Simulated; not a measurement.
Isolated molecules relaxed with PBE0-D4/def2-TZVP; ΔE leaves out vibrations. CCSD(T)/CBS is the MP2 limit (def2-TZVPP, def2-QZVPP) plus CCSD(T) − MP2 in def2-TZVPP, frozen cores. DFT in def2-TZVPP. B3LYP here is the variant with VWN-RPA as its local correlation; programs differ in this. For Se outer-core shells are correlated without core-valence functions, which leaves a few kJ/mol of doubt a bond. Scalar relativity is left out up to krypton. One conformer a species, not always the lowest.

Consider the formal exchange of groups at the Si–C bond: `[SiH3]CSSS` + `ClB[SeH]` → `[SiH3]B(Cl)[SeH]` + `CSSS`.

```tsv
level	ΔE (kJ/mol)	difference from CCSD(T)/CBS
PBE-D4	-5.0	-8.3
PBE0-D4	-2.5	-5.8
ωB97M-V	6.4	3.1
B2PLYP	2.9	-0.4
r2SCAN	-1.3	-4.6
B3LYP	-0.4	-3.7
HF/def2-TZVPP	5.0	1.7
MP2/def2-TZVPP	8.1	4.8
SCS-MP2/def2-TZVPP	7.4	4.1
CCSD/def2-TZVPP	3.5	0.2
CCSD(T)/def2-TZVPP	3.3	0.0
HF/def2-QZVPP	5.6	2.3
MP2/def2-QZVPP	8.3	5.0
SCS-MP2/def2-QZVPP	7.5	4.2
MP2/CBS(def2)	8.1	4.8
CCSD/CBS(def2)	3.5	0.2
CCSD(T)/CBS	3.3	0
```

Largest T1 diagnostic among the species: 0.014.

CCSD(T)/CBS has its own doubt, a few kJ/mol and more with outer-core shells, so smaller differences from it don't rank the levels.

Wall-clock times of runs on species here (5 to 11 atoms): PBE-D4/def2-TZVPP single point (4 runs), 2.1 to 3.8 s each on 2 to 4 threads; PBE0-D4/def2-TZVP vibrational analysis (2 runs), 90 s to 2.3 min each on 2 threads. The processor was Arm Neoverse V1 (where recorded). Some hosts were shared, and the program was a development build.
